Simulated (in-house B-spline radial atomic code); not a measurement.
A run on B- that did not converge. Method: non-relativistic LC-wPBE, spin-polarised, spherical fractional occupations, point nucleus; computed with an all-electron radial atomic-structure program (B-spline basis).

Command:
```bash
python run_scf.py task.json out
```
Settings:
```
Z                5
configuration    [He] 2s2 2p2
hamiltonian      nr
method           lc_wpbe
spin_polarised   True
```

First and last ten iterations of the last attempt (damped for 15 steps, keeping 80 % of the old Fock matrix, then DIIS):
```
 iter        energy (Eh)    residual
    1         -24.121764    8.50e-02
    2         -24.473565    3.23e-02
    3         -24.518247    2.14e-02
    4         -24.540341    1.43e-02
    5         -24.551550    9.65e-03
    6         -24.557408    6.51e-03
    7         -24.560581    4.37e-03
    8         -24.260426    3.55e-02
    9         -24.545556    1.10e-02
   10         -24.554267    7.23e-03
  111         -24.545496    1.33e-02
  112         -24.540430    1.50e-02
  113         -24.275636    3.15e-02
  114         -24.276019    3.19e-02
  115         -24.276284    3.19e-02
  116         -24.276055    3.19e-02
  117         -24.275990    3.19e-02
  118         -24.275426    3.18e-02
  119         -24.274991    3.18e-02
  120         -24.275257    3.19e-02
 not converged after 120 iterations
```

The smallest residual met was 2.5e-03; the threshold is about 1e-07. No energy from this run should be used.

The calculation behind this lasted 5.4 s of wall time on one thread (processor not recorded).
